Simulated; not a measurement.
Hg4+, 76 electrons, occupied as [Xe] 4f14 5d7 5f1 (not the ground configuration). Method: scalar-relativistic Kohn-Sham, exchange-only B88, spin-unpolarised, spherical densities, finite nucleus; Fermi nuclear charge, rms radius 5.4648 fm; computed with a radial shooting solver on a logarithmic mesh with Libxc functionals.

Normalised radial functions P(r) = r R(r), r in bohr:

```
   r/bohr * 6p (the largest magnitude, 0.745, reaches the edge; | marks zero)
 0.002136                             *
 0.002895                             *
 0.003956                             *
 0.005361                             |*
 0.007265                             |*
 0.009847                             |*
  0.01345                             | *
  0.01823                             |  *
  0.02471                             |   *
  0.03349                             |    *
  0.04575                             |   *
    0.062                             | *
  0.08403                           * |
   0.1139                       *     |
   0.1556                        *    |
   0.2108                             |*
   0.2858                             |       *
   0.3873                             |       *
   0.5291                          *  |
    0.717               *             |
   0.9718                  *          |
    1.317                             |    *
    1.799                             |                      *
    2.438                             |                          *
    3.305                             |                 *
    4.479                             |      *
    6.119                             |*
    8.293                             *
```

6p (empty): eigenvalue -36.119 eV, 4 radial nodes at r = 0.0714, 0.205, 0.490, 1.21 bohr, <r> = 2.47 bohr, 90 % of the charge inside 3.52 bohr.

The calculation behind this needed 0.16 s on one thread (processor not recorded).
